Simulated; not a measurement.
The numbers below are computed, except where a source is named.
Species: Rf II. Configuration: [Rn] 5f14 6d1 7s2.

Level of theory: scalar-relativistic Kohn-Sham, PBE, spin-polarised, spherical densities, finite nucleus; open shells are filled with parallel spins first (spin-orbit coupling, left out, can overturn this in heavy ions); Fermi nuclear charge, rms radius 5.95 fm (estimated from 0.836 A^(1/3) + 0.57 fm) (a radial shooting solver on a logarithmic mesh with Libxc functionals).

Energy parts (eV):
| part | energy |
|---|---|
| total | -1046568.65 |
| kinetic | 1308934.17 |
| electron-nucleus | -2720359.91 |
| Hartree | 380975.78 |
| exchange-correlation | -16118.69 |

Orbitals (lengths in bohr, moments of r in powers of bohr):
orbital  occ.  eigenvalue (eV)      <r^2>
1s up       1        -157653.7  0.0001812
1s down     1        -157653.7  0.0001812
2s up       1        -30987.52   0.002660
2s down     1        -30987.51   0.002660
2p up       3        -24420.44   0.002577
2p down     3        -24420.42   0.002577
3s up       1        -8126.493    0.01713
3s down     1        -8126.491    0.01713
3p up       3        -6351.710    0.01949
3p down     3        -6351.708    0.01949
3d up       5        -5097.754    0.01645
3d down     5        -5097.746    0.01645
4s up       1        -2220.560    0.07716
4s down     1        -2220.550    0.07716
4p up       3        -1644.059    0.09384
4p down     3        -1644.049    0.09384
4d up       5        -1166.070     0.1013
4d down     5        -1166.059     0.1012
4f up       7        -695.3959    0.09405
4f down     7        -695.3860    0.09405
5s up       1        -532.0190     0.3085
5s down     1        -531.9943     0.3085
5p up       3        -344.8792     0.4037
5p down     3        -344.8609     0.4037
5d up       5        -177.9128     0.5374
5d down     5        -177.8962     0.5373
5f up       7         -25.9531      1.067
5f down     7         -25.8503      1.059
6s up       1         -85.6586      1.455
6s down     1         -85.4754      1.450
6p up       3         -41.9103      2.385
6p down     3         -41.5124      2.370
6d up       1          -9.6605      6.995
6d down     0          -9.0694      7.150
7s up       1         -12.7186      10.20
7s down     1         -12.1672      10.42

The highest occupied level is 6d up at -9.660 eV. The density falls to 0.001 e/bohr^3 at r = 4.56 bohr. Summed over all electrons, <r^2> = 71.47 bohr^2, which gives a Langevin (diamagnetic) susceptibility term of -56.6 x 10^-6 cm^3/mol. Spin moment in Bohr magnetons: 1. For comparison, the ionisation energy in NIST's Atomic Spectra Database is 14.35 eV (theoretical). In exact Kohn-Sham theory the highest level is minus the ionisation energy, but local and semilocal functionals leave it too shallow, through self-interaction and a potential that decays too fast; potentials with the right tail come closer. The electron density at the nucleus is 1.951e+07 e/bohr^3 (large components only).

Timing: the run behind this took 0.41 s (wall time) on one thread (processor not recorded).
